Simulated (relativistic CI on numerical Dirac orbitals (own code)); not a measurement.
## What each ingredient does to the levels of U⁸⁸⁺

Base calculation: Dirac-Coulomb-Breit CI, KLI orbitals optimised for each configuration, model QED (radiative potential, 1s self-energy scaled to tabulated hydrogen-like ionisation energies), unscaled Slater integrals.

CI space (outside the closed core 1s2): 2s², 2s2p, 2p², 2p3s, 2p3p, 2s3s, 2s3p, 2s3d, 2s4s, 2s4p, 2s4d, 2s4f, 2s5s, 2s5p, 3s², 2s5d, 2s5f, 2s5g, 3s3p, 3p². Levels of other configurations are missing.

The lowest level and the first level of each name with at least 55 % of one term (blank where a level has no safe partner in the second run):

```csv
Level,Base (eV),Shift (eV)
2s² ¹S0,0.0,0.0
2s2p ³P°0,261.5,+0.2
2s2p ³P°1,301.8,+0.2
2p² ³P0,715.3,+1.0
2s2p ³P°2,4387.0,+0.2
2s2p ¹P°1,4509.7,+0.2
2p² ³P1,4778.8,+0.8
2p² ¹D2,4795.2,+0.8
2p² ³P2,8926.6,+0.5
2p² ¹S0,9018.9,+0.5
2s3s ³S1,18555.3,-0.6
2s3s ¹S0,18606.8,-0.4
2s3p ³P°1,18670.4,-0.4
2s3p ³P°0,18673.0,-0.4
2p3s ³P°0,18870.1,-0.3
2p3s ³P°1,18873.3,-0.3
2p3p ³D1,18937.1,-0.3
2p3p ³P0,19019.9,+0.5
2s3p ³P°2,19896.2,-0.5
2s3p ¹P°1,19905.8,-0.4
2s3d ³D1,19937.5,-0.9
2s3d ³D2,19942.5,-0.8
```

At this charge energies of transitions that change n are usually good to better than 1 %, and those within a shell (Δn = 0) to a few per cent.

Q: One thing was changed in a second run, which moved the levels as shown. Which?
A. Breit term removed
B. one mean potential for all configurations
C. configuration mixing switched off
D. QED terms removed

A: B. One mean potential for all configurations. One potential for all configurations removes the relaxation of the orbitals, which moves whole configurations and changes the integrals a little.

LS names give the leading component of a level, which can be under half, so a name can repeat, a term be missing and a line seem to break the LS rules.

Of two timed runs behind this, the shorter took 1.2 s of wall time and the longer 1.4 s, on one thread (processor not recorded).
